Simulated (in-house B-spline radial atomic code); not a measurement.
A calculation on At2+ (with a hole in an inner shell): its settings, and results tabulated from the run. Method: Dirac-Kohn-Sham relativistic LDA, spherical fractional occupations, Fermi nucleus of rms radius 5.53912 fm. Calculated with a radial B-spline atomic code at the basis-set limit.

In the input, a minus or plus after the letter marks the j = l - 1/2 or j = l + 1/2 subshell.

Command:
```bash
python run_scf.py task.json out
```
Settings (nuclear radius in fm, mass in u):
```
Z                85
configuration    1s2 2s2 2p6 3s1 3p-2 3p+3 3d10 4s2 4p6 4d10 4f14 5s2 5p6 5d10 6s2 6p5
hamiltonian      dirac
method           lda_x_rel,vwn
spin_polarised   False
nucleus          fermi
rms_radius       5.53912
atomic_mass      209.98715
speed_of_light   137.035999084
```

Output (hartree, bohr):
```
 radial grid: 80 intervals, B-splines of order 8, outer radius 60 bohr

 iter        energy (Eh)    residual
    1      -22570.100371    1.51e+00
    2      -22571.682254    4.73e-01
    3      -22574.714701    4.76e-02
    4      -22574.732880    2.18e-02
    5      -22574.735205    3.00e-03
    6      -22574.735424    1.11e-03
    7      -22574.735445    8.04e-05
    8      -22574.735445    2.29e-05
    9      -22574.735445    3.36e-06
   10      -22574.735445    5.25e-08

 total energy                    -22574.73545
 kinetic                           26476.5411
 electron-nucleus                 -57149.1714
 Hartree                            8442.3053
 exchange-correlation               -344.4104

 first-order corrections (not in the total)
   Gaunt                            30.6069
   retardation                      -3.2341
   frequency dependence             -0.6375
   self-energy                      23.6881
   Uehling                          -5.2760
   Wichmann-Kroll                    0.2551
   recoil                            0.0347

 orbital      occ     eigenvalue          <r>       <r^2>       <1/r>     <1/r^2>       r_max    small
 1s1/2      2.000     -3499.2913    0.0153636 0.000328363     106.592     29378.9    0.009353  1.05e-01
 2s1/2      2.000      -640.5211    0.0638093   0.0048873     26.5672     4383.16     0.05478  2.45e-02
 2p1/2      2.000      -617.3300    0.0521188  0.00341395     26.5265     1385.29     0.03978  2.46e-02
 2p3/2      4.000      -522.8842    0.0613462  0.00458279     20.7652      590.59      0.0478  2.15e-02
 3s1/2      1.000      -160.0810     0.165019   0.0312949     9.79435     1030.09      0.1536  8.40e-03
 3p1/2      2.000      -149.4840     0.155447   0.0282486     9.71093     334.473      0.1427  8.35e-03
 3p3/2      3.000      -127.8945     0.171952   0.0343392     8.19317     144.898      0.1586  7.43e-03
 3d3/2      4.000      -110.5297     0.148677   0.0259075     8.09829     82.3177      0.1225  7.33e-03
 3d5/2      6.000      -105.9340     0.153654   0.0275434     7.76739     74.2752      0.1268  7.08e-03
 4s1/2      2.000       -39.3636     0.359346    0.145908      4.2219     278.531      0.3414  3.01e-03
 4p1/2      2.000       -34.6232     0.358269    0.146206      4.1229      89.478      0.3374  2.92e-03
 4p3/2      4.000       -29.0817     0.392203    0.174772     3.58788     38.9424       0.369  2.55e-03
 4d3/2      4.000       -21.3157     0.390376    0.175811     3.41868     21.1587      0.3565  2.37e-03
 4d5/2      6.000       -20.2535     0.400919    0.185196     3.30001      19.066      0.3659  2.28e-03
 4f5/2      6.000       -10.0844     0.392885     0.18204     3.04733     11.3231      0.3116  1.98e-03
 4f7/2      8.000        -9.8085     0.398307    0.186979     3.00179     10.9562      0.3157  1.95e-03
 5s1/2      2.000        -8.3980     0.767017     0.65825     1.83351     67.2483       0.721  9.03e-04
 5p1/2      2.000        -6.6299     0.804629    0.727905      1.7249     20.4042      0.7461  8.19e-04
 5p3/2      4.000        -5.4238       0.8836    0.877598     1.52723     8.97533      0.8162  6.97e-04
 5d3/2      4.000        -2.8260      1.02099     1.18917     1.29573     4.03823      0.9008  5.21e-04
 5d5/2      6.000        -2.6519      1.05185     1.26243     1.25169     3.62513      0.9257  4.94e-04
 6s1/2      2.000        -1.5739      1.76914     3.49864    0.740762     12.1352       1.602  1.94e-04
 6p1/2      1.667        -1.1118      2.00968     4.53832     0.64486     3.16705       1.781  1.49e-04
 6p3/2      3.333        -0.9386      2.23556      5.6105    0.571137     1.39462        1.98  1.21e-04
```

Cost of the run: 2 s on 1 thread of Arm Neoverse N1, on a shared host.

For the Dirac Hamiltonian the kinetic term is c α·p + (β - 1)c².
